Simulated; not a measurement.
The structure below was handed to an optimiser as a first guess. C2H11NSi2 (intended: SMILES C[SiH2][SiH2]CN), positions of C1 and Si3 exchanged.

```xyz
16

C      0.2825    -0.0361     1.0201
Si    -1.1062    -0.0312    -0.7292
Si    -2.8039     0.5018    -0.1675
C      1.9854    -0.5984     0.4847
N      2.5654     0.3691    -0.4387
H     -3.4957     0.5047    -1.0346
H     -3.1772    -0.2049     0.6018
H     -2.7466     1.5222     0.2640
H     -0.6088     0.9062    -1.7467
H     -1.1786    -1.3847    -1.2985
H      0.3653     1.3183     1.5862
H     -0.2357    -0.9606     2.0389
H      2.6250    -0.6794     1.3892
H      1.9114    -1.5977     0.0030
H      3.5540     0.0807    -0.6196
H      2.0638     0.2899    -1.3531
```
Charge 0, spin multiplicity 1.

Question: Describe the outcome of relaxing it with PBE/def2-TZVP, restricted.

Answer: After 14 energy evaluations the energy has fallen by 308.5 kcal/mol and it settles into the isomer that the exchange itself set up, SMILES NCC[SiH2][SiH3]. No atom migrates: the squeezed Si3–H bonds lengthen and the overlong bonds at C1 shorten. Against the start: Newly counted as bonds: C1–C4 (1.87 → 1.53 Å), C1–H11 (1.47 → 1.10 Å), C1–H12 (1.47 → 1.10 Å). The end point (C1): minimum.

Final geometry:
```xyz
16

C      0.4210    -0.1203     0.8147
Si    -0.7685    -0.1236    -0.6655
Si    -2.9320     0.5666    -0.0611
C      1.8542    -0.5713     0.5013
N      2.5302     0.3973    -0.3695
H     -3.8512     0.5327    -1.2427
H     -3.4958    -0.3323     0.9970
H     -2.9129     1.9633     0.4799
H     -0.2780     0.7778    -1.7622
H     -0.8416    -1.5081    -1.2440
H      0.4456     0.8933     1.2471
H     -0.0152    -0.7857     1.5784
H      2.4273    -0.6192     1.4421
H      1.8284    -1.6049     0.0963
H      3.5014     0.1175    -0.5203
H      2.0871     0.4165    -1.2914
```

Another start of this set ends 6.77 kcal/mol lower at this level (the intended structure, SMILES C[SiH2][SiH2]CN; C1). Bonds are judged by distance (1.2 times the sum of covalent radii, 1.32 for bridging hydrogen, 1.5 where pieces are held stiffly; atoms across a flat four-ring of two O, N, S or halogen bridges, and doubly bridged s-block atoms, are not joined).
